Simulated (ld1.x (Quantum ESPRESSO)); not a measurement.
## Building the RRKJ potential for cadmium (Cd) (PBEsol, fully relativistic).

cadmium, norm-conserving RRKJ (Kleinman–Bylander form), made with ld1.x (Quantum ESPRESSO) 7.5 (PBEsol, fully relativistic). Core [Ar] 3d10, reference 4s2 4p6 4d10 5s2 5p0. Waves: 4p (bound): rc 1.50 bohr; 4d (bound): rc 1.75 bohr; 4s (bound): rc 1.55 bohr. Local part: the s channel. Core correction: full core density, not smoothed (it rises at the typed radius of 1.15 bohr, so ld1.x skipped the fit). rho0 = 0.02.

Open shells are filled in proportion to 2j + 1 (rel_dist='average').

Occupied shells without a wave of their own: 5s. They enter only through the test configuration that unscreens the potential, and ld1.x also counts them in the model core charge.

All-electron outer shells of the reference configuration (PBEsol, scalar-relativistic, ld1.x):

```
shell  level (eV)  outermost node (bohr)  outermost maximum (bohr)
   3p     -600.98                   0.14                      0.32
   3d     -393.64                      –                      0.27
   4s     -105.81                   0.43                      0.79
   4p      -66.89                   0.43                      0.84
   4d      -11.73                   0.42                      0.98
   5s       -5.70                   1.07                      2.32
   5p       -1.14                   1.20                      3.29
```

(1) Is a potential produced?

## Answers

(1) No. ld1.x (Quantum ESPRESSO) 7.5 stopped with "run_pseudo: Errors in PS-KS equation": the pseudo-atom solver did not find the valence states with the expected number of nodes, which is the usual sign of a ghost state. Before that it printed "Warning: n=2, l=1 expected 0 nodes, found 1".

Run time: the run behind this lasted 0.46 s of wall time on one thread (processor not recorded).
